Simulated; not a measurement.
Input:
A basis named .json is the Basis Set Exchange file of that set.

Input:
```yaml
crystal:
  periodic: [false, false, false]
  atoms:
    - {symbol: C, position_ang: [2.01116647, -0.14116608, 0.71674298]}
    - {symbol: C, position_ang: [1.15883453, -0.33527093, -0.33786334]}
    - {symbol: C, position_ang: [0.13229414, 0.46972550, -0.86666829]}
    - {symbol: C, position_ang: [-1.15292901, 0.53841472, -0.52702235]}
    - {symbol: C, position_ang: [-1.85067398, -0.27528177, 0.55290036]}
    - {symbol: H, position_ang: [2.85268462, -0.80350910, 0.88741236]}
    - {symbol: H, position_ang: [1.92767184, 0.72969003, 1.35854973]}
    - {symbol: H, position_ang: [1.37008135, -1.22551488, -0.94347189]}
    - {symbol: H, position_ang: [-1.83038786, 1.22947215, -1.04684084]}
    - {symbol: H, position_ang: [-2.36518297, 0.36225888, 1.28750256]}
    - {symbol: H, position_ang: [-2.62119744, -0.94214988, 0.13588835]}
    - {symbol: H, position_ang: [-1.12582231, -0.88877581, 1.09242370]}
basis:
  gaussian:
    orbitals: cc-pVQZ
    fitting: {mean_field: def2-universal-jkfit, correlation: cc-pVQZ-RIFIT.json}
total_charge: -1
magnetization: {spin_polarized: false}
correlation: {method: mp2, electrons: outside_noble_gas}
```

Question: Predict the final energy.

Answer: -194.26606 Eh (RI-MP2/cc-pVQZ). The basis has 485 functions.

It need not be the lowest isomer of its formula. Whether it binds its extra electron was not tested at this geometry.
